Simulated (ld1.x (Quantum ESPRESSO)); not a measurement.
## At, ultrasoft: configuration errors across variants

```json
{"Element": "At (Z = 85)", "Generator": "ld1.x (Quantum ESPRESSO) 7.5", "Type": "ultrasoft", "Functional": "PBE", "Relativity": "scalar-relativistic", "Frozen core": "[Xe] 4f14 5d10", "Valence charge": "7", "Reference configuration": "6s2 6p4.5 (charge +0.5)", "Partial waves": "6s (bound): rcut 1.55, rcutus 1.65 bohr; 6s channel at -0.9 Ry: rcut 1.55, rcutus 1.65 bohr; 6p (bound): rcut 2.25, rcutus 2.45 bohr; 6p channel at 0.2 Ry: rcut 2.25, rcutus 2.45 bohr; 6d channel at 0.3 Ry: rc 1.95 bohr", "Local potential": "the d channel", "Core correction": "none", "Augmentation charge": "built from norm-conserving waves at rcut, not smoothed further"}
```

All-electron excitation energies from the reference (eV): (1) 6s2 6p5 -4.267; (2) 6s2 6p4 6.218; (3) 6s2 6p3 24.920; (4) 6s2 6p5.3 -5.942; (5) 6s1 6p6 8.598; (6) 6s1 6p5 19.757; (7) 6s2 6p2 52.547.

The overlap operator is not positive definite (basis up to 400 Ry) in “base”, “waves 6p (bound): rcut 1.72, rcutus 1.82 bohr; 6p channel at 0.2 Ry: rcut 1.72, rcutus 1.82 bohr”, “waves 6p (bound): rcut 2.06, rcutus 2.18 bohr; 6p channel at 0.2 Ry: rcut 2.06, rcutus 2.18 bohr”, “waves 6p (bound): rcut 2.18, rcutus 2.32 bohr; 6p channel at 0.2 Ry: rcut 2.18, rcutus 2.32 bohr”, “waves 6p (bound): rcut 2.25, rcutus 2.70 bohr; 6p channel at 0.2 Ry: rcut 2.25, rcutus 2.70 bohr”, “waves 6p (bound): rcut 2.25, rcutus 2.86 bohr; 6p channel at 0.2 Ry: rcut 2.25, rcutus 2.86 bohr”, “waves 6p (bound): rcut 2.25, rcutus 3.16 bohr; 6p channel at 0.2 Ry: rcut 2.25, rcutus 3.16 bohr”, “waves 6p (bound): rcut 2.25, rcutus 3.72 bohr; 6p channel at 0.2 Ry: rcut 2.25, rcutus 3.72 bohr”. Such files are unfit for use, however small their errors in these radial tests.

1 further variants failed, have other tests or too few solved ones, and are left out.

Errors AE − PS in meV (a dash: test not solved or not reliable):

```tsv
change	(1)	(2)	(3)	(4)	(5)	(6)	(7)	bound ghosts
base	+1.5	-4.1	-25	+1.7	+9.0	+0.2	-65	not determined (overlap not positive)
waves 6p (bound): rcut 1.72, rcutus 1.82 bohr; 6p channel at 0.2 Ry: rcut 1.72, rcutus 1.82 bohr	+1.5	-4.2	-27	+1.6	+20	+6.3	-75	not determined (overlap not positive)
waves 6p (bound): rcut 2.06, rcutus 2.18 bohr; 6p channel at 0.2 Ry: rcut 2.06, rcutus 2.18 bohr	+1.5	-4.2	-26	+1.7	+7.6	-1.5	-67	not determined (overlap not positive)
waves 6p (bound): rcut 2.18, rcutus 2.32 bohr; 6p channel at 0.2 Ry: rcut 2.18, rcutus 2.32 bohr	+1.5	-4.2	-21	+1.7	–	–	–	not determined (overlap not positive)
waves 6p (bound): rcut 2.25, rcutus 2.70 bohr; 6p channel at 0.2 Ry: rcut 2.25, rcutus 2.70 bohr	+1.5	-4.1	-25	+1.7	+9.0	+0.2	-65	not determined (overlap not positive)
waves 6p (bound): rcut 2.25, rcutus 2.86 bohr; 6p channel at 0.2 Ry: rcut 2.25, rcutus 2.86 bohr	+1.6	-4.1	-24	+1.9	+17	+8.2	-56	not determined (overlap not positive)
waves 6p (bound): rcut 2.25, rcutus 3.16 bohr; 6p channel at 0.2 Ry: rcut 2.25, rcutus 3.16 bohr	+1.5	-4.1	-25	+1.7	+8.0	-1.1	-66	not determined (overlap not positive)
waves 6p (bound): rcut 2.25, rcutus 3.72 bohr; 6p channel at 0.2 Ry: rcut 2.25, rcutus 3.72 bohr	+1.8	-3.3	-14	+2.0	+7.9	+4.6	-30	not determined (overlap not positive)
```

(1) Give the same row for: waves 6p (bound): rcut 2.25, rcutus 3.48 bohr; 6p channel at 0.2 Ry: rcut 2.25, rcutus 3.48 bohr.

Answers

(1) +1.6, -3.9, -21, +1.7, +8.1, +0.8, -53; bound ghosts: not determined (overlap not positive). Its overlap operator is not positive definite in a basis up to 400 Ry (lowest eigenvalue s -70.17, p -1.67), so the file is unfit for use: the generalised eigenproblem breaks down once the basis is large enough, and its test numbers describe a broken file.

Timing: 9 timed runs behind this took 1.3 to 2 s of wall time each (median 1.5 s), on one thread (processor not recorded).
